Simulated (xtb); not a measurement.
Input for xtb:
```
$ xtb mol.xyz --gfn 2 --uhf 1 --opt vtight --json

# file mol.xyz
3

O     -0.17306519     0.42826457     0.03514603
O      0.98618113    -0.14663946    -0.00907709
H     -0.88520209    -0.23562516     0.03646219
```

Give the total energy at the end of the optimisation at the level GFN2-xTB (xtb).

-8.4596 Eh

Estimate the dipole moment that GFN2-xTB returns for this input.

2.99 D
